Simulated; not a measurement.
Computed with an electronic-structure code on PBE0-D4/def2-TZVP structures; ΔE is electronic, products minus reactants. CBS: MP2 limit from def2 TZ/QZ plus the TZ coupled-cluster correction, frozen cores. This one scheme is used for every species. Functionals use def2-TZVPP. One conformer a species, not always the lowest.

Reaction (ligand exchange at the Si–C bond): `N[SiH2]C(F)S` + CH₃OH → `CO[SiH2]N` + `FCS`

`N[SiH2]C(F)S`:

Cartesian coordinates in Å:
```
N 1.359 -0.644 -0.590
Si 0.588 0.252 0.650
C -1.298 0.259 0.406
F -1.826 -0.969 0.811
S -1.732 0.651 -1.281
H 1.491 -1.639 -0.526
H 2.027 -0.213 -1.205
H 1.057 1.657 0.572
H 0.842 -0.331 1.994
H -1.775 1.032 1.018
H -0.733 -0.054 -1.848
```

CH₃OH:

Cartesian coordinates in Å:
```
C -0.063 0.231 0.264
O 0.523 -0.879 -0.376
H 0.351 0.274 1.272
H -1.153 0.138 0.347
H 0.171 1.176 -0.241
H 0.172 -0.939 -1.266
```

`CO[SiH2]N`:

Cartesian coordinates in Å:
```
C -0.195 -0.799 -1.522
O -1.009 -0.352 -0.467
Si -0.413 0.016 1.021
N 0.709 1.299 1.095
H 0.510 -0.023 -1.842
H 0.377 -1.693 -1.242
H -0.835 -1.053 -2.369
H 0.317 -1.165 1.559
H -1.625 0.364 1.793
H 1.702 1.148 1.049
H 0.461 2.259 0.925
```

`FCS`:

Cartesian coordinates in Å:
```
F -0.284 -1.424 0.479
C -0.149 -0.056 0.447
S -0.329 0.627 -1.196
H 0.824 0.199 0.867
H -0.946 0.385 1.050
H 0.884 0.268 -1.647
```

(1) Is it downhill or uphill in electronic energy at CCSD(T)/CBS, and by how much? (Best estimate.)

(2) What do these levels give: PBE-D4, ωB97X-V, B2PLYP, PBE, r2SCAN, SCS-MP2/def2-TZVPP, CCSD/def2-TZVPP, CCSD(T)/def2-TZVPP, HF/def2-QZVPP, MP2/def2-QZVPP, SCS-MP2/def2-QZVPP, CCSD/CBS(def2)? (An estimate is asked.)

Largest T1 diagnostic among the species: 0.012.

## Answers

(1) The program gave: Downhill: ΔE = -115.4 kJ/mol.

(2) Computed: PBE-D4 -100.9, ωB97X-V -115.5, B2PLYP -122.0, PBE -104.5, r2SCAN -114.5, SCS-MP2/def2-TZVPP -123.5, CCSD/def2-TZVPP -121.6, CCSD(T)/def2-TZVPP -117.8, HF/def2-QZVPP -143.3, MP2/def2-QZVPP -118.5, SCS-MP2/def2-QZVPP -122.7, CCSD/CBS(def2) -119.2 kJ/mol.

In def2-TZVPP, CCSD(T) changes the Hartree–Fock value by +23.9 kJ/mol (the triples alone add +3.8 kJ/mol) and MP2 changes it by +22.4 kJ/mol. The D4 term adds +5.9 kJ/mol with B3LYP and +3.2 kJ/mol with PBE0; it sums over pairs of atoms, weighted by their polarisabilities, and B3LYP, whose exchange is more repulsive, gets the larger term. From PBE to PBE0 (25 % exact exchange), in def2-TZVPP and without D4, ΔE moves by −5.9 kJ/mol.

B3LYP here is the variant with VWN-RPA as its local correlation; programs differ in this.

Wall times of runs on species here (6 to 11 atoms): PBE-D4/def2-TZVPP single point (4 runs), 1.4 to 2.9 s each on 2 to 4 threads; PBE0-D4/def2-TZVPP single point (4 runs), 1.2 to 3.4 s each on 2 to 4 threads; MP2/def2-QZVPP single point (2 runs), 7 to 13 s each on 2 to 4 threads; CCSD(T)/def2-TZVPP single point (4 runs), 6.5 to 42 s each on 2 to 4 threads, plus one NVIDIA H100 GPU for one of the runs; PBE0-D4/def2-TZVP vibrational analysis (3 runs), 29 to 88 s each on 2 to 4 threads; CCSD(T)/def2-QZVPP single point (2 runs), 20 to 87 s each on 2 threads, plus one NVIDIA H100 GPU for one of the runs. They ran on various AMD EPYC, Arm Neoverse and Intel Xeon processors (where recorded). Some hosts and some GPUs were shared, so the times are rough. The program was a development build.
